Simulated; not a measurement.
`C[SiH](Cl)Cl` + `[F][Al]([F])[I]` → `C[Si](Cl)(Cl)I` + `[F][AlH][F]`  (redistribution)

Isolated molecules relaxed with PBE0-D4/def2-TZVP; ΔE leaves out vibrations. CCSD(T)/CBS adds triple-zeta CCSD(T) − MP2 to the extrapolated MP2 energy (def2 sets, frozen cores). This one scheme is used for every species. DFT in def2-TZVPP. B3LYP here is the variant with VWN-RPA as its local correlation; programs differ in this. Elements past krypton have def2 core potentials. For I outer-core shells are correlated without core-valence functions, which leaves a few kJ/mol of doubt a bond.

CCSD(T)/CBS gives +55.4 kJ/mol.

(1) Another level gave +76.2 kJ/mol. Which?
A. B3LYP/def2-TZVPP
B. ωB97M-V/def2-TZVPP
C. HF/def2-TZVPP
D. PBE-D4/def2-TZVPP

Largest T1 diagnostic among the species: 0.013.

Results:

(1) C. HF/def2-TZVPP 76.2, B3LYP 61.6, ωB97M-V 53.5, PBE-D4 48.2 kJ/mol.

From BLYP to BHLYP (50 % exact exchange), in def2-TZVPP and without D4, ΔE moves by +7.9 kJ/mol. The D4 term adds −9.7 kJ/mol with B3LYP and −5.2 kJ/mol with PBE0; it sums over pairs of atoms, weighted by their polarisabilities, and B3LYP, whose exchange is more repulsive, gets the larger term.

CCSD(T)/CBS has its own doubt, a few kJ/mol and more with outer-core shells, so smaller differences from it don't rank the levels.

Wall times of runs on species here (4 to 8 atoms): PBE-D4/def2-TZVPP single point (4 runs), 1.4 to 2.5 s each; PBE0-D4/def2-TZVP vibrational analysis (4 runs), 21 s to 1.9 min each. They ran on 2 to 4 threads of AMD EPYC 7R13 or Intel Xeon Platinum 8581C (where recorded). Some hosts were shared with other jobs. The program was a development build.
